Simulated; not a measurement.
The numbers below are computed, except where a source is named.
All-electron atom: Zn4+ in [Ar] 3d8.

Code: a radial shooting solver on a logarithmic mesh with Libxc functionals. Model: Dirac Kohn-Sham, HCTH/407, spin-unpolarised, spherical densities, point nucleus; open shells fill j = l - 1/2 first.

Energy parts (Ry):
total: -3584.84402
kinetic: 3651.27905
electron-nucleus: -8522.64947
Hartree: 1428.26442
exchange-correlation: -141.73802

Orbitals (lengths in bohr, moments of r in powers of bohr; r(90%) holds 90 % of the orbital's charge):
orbital  occ.  eigenvalue (Ry)  <1/r>  r(90%)       <r^4>
1s1/2       2        -704.5738  30.20  0.0899  0.00002990
2s1/2       2        -90.27196  6.622   0.350    0.006315
2p1/2       2        -80.18283  6.581   0.321    0.004496
2p3/2       4        -78.42747  6.424   0.325    0.004762
3s1/2       2        -14.39319  2.124    1.00      0.4303
3p1/2       2        -11.15612  2.004    1.06      0.5295
3p3/2       4        -10.92111  1.967    1.07      0.5589
3d3/2       4         -5.48041  1.681    1.27       1.176
3d5/2       4         -5.44838  1.671    1.28       1.199

The highest occupied level is 3d5/2 at -74.129 eV. Summed over all electrons, <r^2> = 10.73 bohr^2, which gives a Langevin (diamagnetic) susceptibility term of -8.5 x 10^-6 cm^3/mol. The density falls to 0.001 e/bohr^3 at r = 2.39 bohr. For comparison, the ionisation energy in NIST's Atomic Spectra Database is 83 eV (semi-empirical). In exact Kohn-Sham theory the highest level is minus the ionisation energy, but local and semilocal functionals leave it too shallow, through self-interaction and a potential that decays too fast; potentials with the right tail come closer.

Beside tabulated values, note that spin-unpolarised runs miss the spin-polarisation part of the exchange energy of open shells.

Time and hardware: the run behind this took 0.1 s on one thread of Arm Neoverse V1. The host was shared with other jobs.
